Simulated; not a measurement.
System: sum formula H₂OF (charge -1, singlet). It need not be the lowest isomer of its formula. 
Geometry from a B3LYP-D3(BJ)/def2-TZVP optimisation:
```
O
H 1 0.9617
H 1 1.0827 2 101.89
F 3 1.3470 2 139.33 1 -180.00
```
Charge -1, spin multiplicity 1.

Property: vertical ionisation energy (to the doublet state of charge +0; each state is the SCF solution reached for its spin), in eV. Valence correlation only, unless marked. UHF or UKS for open shells. No spin-orbit coupling. Non-relativistic. Anions need diffuse functions: aug- sets have them; def2-D sets add few. CBS(X,Y): correlation extrapolated as X^-3; Hartree-Fock from the larger set. [CCSD(T)-MP2]/basis is that difference in the basis named.

RI-MP2/CBS(aug-cc-pVTZ,aug-cc-pVQZ)+[CCSD(T)-MP2]/aug-cc-pVTZ gives 5.06 eV.

Question: Another calculation gave 4.76 eV. Which level was it?
A) r2SCAN/def2-TZVPD
B) wB97M-V/def2-TZVPD
C) PBE/def2-TZVPD
D) PBE0/def2-TZVPD

Answer: B, wB97M-V/def2-TZVPD. The others give 4.53 (PBE0), 4.16 (PBE), 4.27 (r2SCAN) eV.
